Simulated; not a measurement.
`C[BH][ZnH]` + `BS` → `B[S][ZnH]` + `BC` at 600 K and 1 bar (cleavage of the Zn–B bond).

Computed with an electronic-structure code on PBE0-D4/def2-TZVP structures; ΔE is electronic, products minus reactants. CBS: MP2 limit from def2 TZ/QZ plus the TZ coupled-cluster correction, frozen cores. This one scheme is used for every species. Scalar relativity is left out up to krypton.

| species | CCSD(T)/CBS energy (Eh) | H − E (kJ/mol) | S (J/(mol·K)) |
| --- | --- | --- | --- |
| `C[BH][ZnH]` | -1844.18606 | 188.1 | 373.1 |
| `BS` | -424.38198 | 108.7 | 286.1 |
| `B[S][ZnH]` | -2202.78318 | 117.6 | 366.2 |
| `BC` | -65.83255 | 180.5 | 296.9 |

H − E and S are ideal-gas, rigid-rotor, harmonic terms from PBE0-D4/def2-TZVP, for one conformer and one mirror image of each species. 1 Eh = 2625.50 kJ/mol, R = 8.31446 J/(mol·K).

Task: By hand: ΔE, ΔH, ΔS and ΔG.

Result: ΔE = (-2202.78318) + (-65.83255) − (-1844.18606) − (-424.38198) = -0.04769 Eh = -125.2 kJ/mol. Δ(H − E) = 117.6 + 180.5 − 188.1 − 108.7 = 1.3, so ΔH = -123.9 kJ/mol. ΔS = 366.2 + 296.9 − 373.1 − 286.1 = 3.9 J/(mol·K). ΔG = -123.9 − 600 × (3.9)/1000 = -126.2 kJ/mol.

Task: By hand: the equilibrium constant, and the temperature at which ΔG would vanish if ΔH and ΔS stayed fixed.

Result: log₁₀ K = −ΔG/(RT ln 10) = 11.0. ΔH and −TΔS have one sign here, so there is no such temperature. One of them is within its doubt of zero, so this could turn.

The number of gas molecules stays the same, so ΔS is small and ΔH decides. A doubt of 5 kJ/mol in ΔE shifts log₁₀ K by 0.4 here. Other conformers and mirror images would add mixing entropy, several J/(mol·K) or more a flexible species. These are equilibria of isolated gas molecules and say nothing of rates. Largest T1 diagnostic: 0.017 (customary marks: 0.02 for closed shells, 0.045 for open ones).

Wall times of runs on species here (5 to 8 atoms): PBE0-D4/def2-TZVP relaxation (4 runs), 4.1 to 32 s each; PBE0-D4/def2-TZVP vibrational analysis (4 runs), 8 s to 1.7 min each. They ran on 2 threads of AMD EPYC 7R13 or Arm Neoverse V1 (where recorded). Some hosts were shared, so the times are rough. The program was a development build.
